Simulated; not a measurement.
A set of 12 reactions (substitution), with CCSD(T)/CBS values in kJ/mol:

```
                                                                                       reaction     ΔE
                                              `CBCSC` + `CO[SiH](O)F` → `CO[SiH](F)OC` + `CBCS`   38.5
                                              `CN1BC1` + `C[SiH](N)N` → `CN[SiH](C)N` + `B1CN1`   27.2
                            `CC[Si](F)(F)F` + `O[Si](F)(F)F` → `CO[Si](F)(F)F` + `C[Si](F)(F)F`   43.7
                                        `CC(=O)O[SiH2]F` + `BNC=C` → `BN(C)C=C` + `O=CO[SiH2]F`   54.5
                                             `CN1BC1` + `[F][Mg][SH]` → `C[S][Mg][F]` + `B1CN1`   18.9
                                          `C[SiH2]CC=S` + `[SiH3]S` → `[SiH3]SCC=S` + `C[SiH3]`   51.8
                                        `CBSCN` + `O[Si](O)(Cl)Cl` → `CO[Si](O)(Cl)Cl` + `BSCN`  110.0
`CC[O][Zr]([OH])([O]CC)[O]CC` + `C[NH][AlH2]` → `CC[N](C)[AlH2]` + `CC[O][Zr]([OH])([OH])[O]CC`   -7.4
                                                        `C=C(N)O` + `OC=S` → `C=C(O)OC=S` + NH₃   23.4
                                                      `CB(F)BC=N` + `OCF` → `N=COCF` + `BB(C)F`   37.5
                                             `C[Si@H]1O[C@@H]1N` + `NN` → `CNN` + `NC1O[SiH2]1`   75.9
                                           `CC1(Cl)C=C1` + `C#C[SeH]` → `C#C[Se]C` + `ClC1C=C1`    6.4
```

Computed with an electronic-structure code on PBE0-D4/def2-TZVP structures; ΔE is electronic, products minus reactants. CCSD(T)/CBS adds triple-zeta CCSD(T) − MP2 to the extrapolated MP2 energy (def2 sets, frozen cores). This one scheme is used for every species. DFT in def2-TZVPP. B3LYP here is the variant with VWN-RPA as its local correlation; programs differ in this. def2 core potentials past Kr. For Mg, Se, Zr outer-core shells are correlated without core-valence functions, which leaves a few kJ/mol of doubt a bond. Scalar relativity is left out up to krypton. One conformer a species, not always the lowest. Close contacts that the SMILES don't draw, and that count in the energies: S···B 2.15 Å in `CBCS`.

Task: Give the mean, mean absolute and largest difference (level minus CCSD(T)/CBS, kJ/mol) for: PBE-D4, PBE0-D4, B3LYP-D4, ωB97M-V, B2PLYP, PBE, B3LYP, CCSD/def2-TZVPP, CCSD(T)/def2-TZVPP, HF/def2-QZVPP, MP2/def2-QZVPP, SCS-MP2/def2-QZVPP, HF/CBS(def2), MP2/CBS(def2). (Best estimate.)

Result: The calculation gave: 
```csv
level,mean,mean absolute,largest
PBE-D4,-0.6,2.8,-11.2
PBE0-D4,0.4,2.5,-6.4
B3LYP-D4,-1.6,3.2,-8.1
ωB97M-V,-0.2,2.4,-6.1
B2PLYP,-0.4,3.1,6.9
PBE,0.2,3.7,-10.1
B3LYP,-0.2,4.6,10.8
CCSD/def2-TZVPP,-0.3,2.5,4.6
CCSD(T)/def2-TZVPP,-1.0,2.4,-6.4
HF/def2-QZVPP,-0.2,9.8,-18.3
MP2/def2-QZVPP,0.6,2.1,4.8
SCS-MP2/def2-QZVPP,-0.9,1.9,-3.9
HF/CBS(def2),-0.2,9.9,-18.3
MP2/CBS(def2),1.0,2.7,6.0
```

The largest T1 diagnostic in the set is 0.018, for `OC=S` (customary mark 0.02).

CCSD(T)/CBS is a level of theory with its own doubt, and the functionals carry their triple-zeta basis error, so these figures describe this set and don't rank the functionals.

Wall-clock times of runs on species here (4 to 27 atoms): PBE-D4/def2-TZVPP single point (46 runs), 0.5 to 18 s each on 2 to 11 threads, plus one NVIDIA H100 GPU for 4 of the runs; B3LYP-D4/def2-TZVPP single point (46 runs), 0.7 to 15 s each on 2 to 11 threads, plus one NVIDIA H100 GPU for 4 of the runs; wB97M-V/def2-TZVPP single point (46 runs), 1.9 to 22 s each on 2 to 11 threads, plus one NVIDIA H100 GPU for 4 of the runs; MP2/def2-QZVPP single point (40 runs), 2.8 to 49 s each on 2 to 11 threads, plus one NVIDIA H100 GPU for 4 of the runs; CCSD(T)/def2-QZVPP single point (5 runs), 10 s to 8.6 min each on 2 to 4 threads; PBE0-D4/def2-TZVP vibrational analysis (38 runs), 7.5 s to 4.9 min each on 2 to 4 threads. They ran on various AMD EPYC, Arm Neoverse and Intel Xeon processors (where recorded). Some hosts and some GPUs were shared, so the times are rough. The program was a development build.
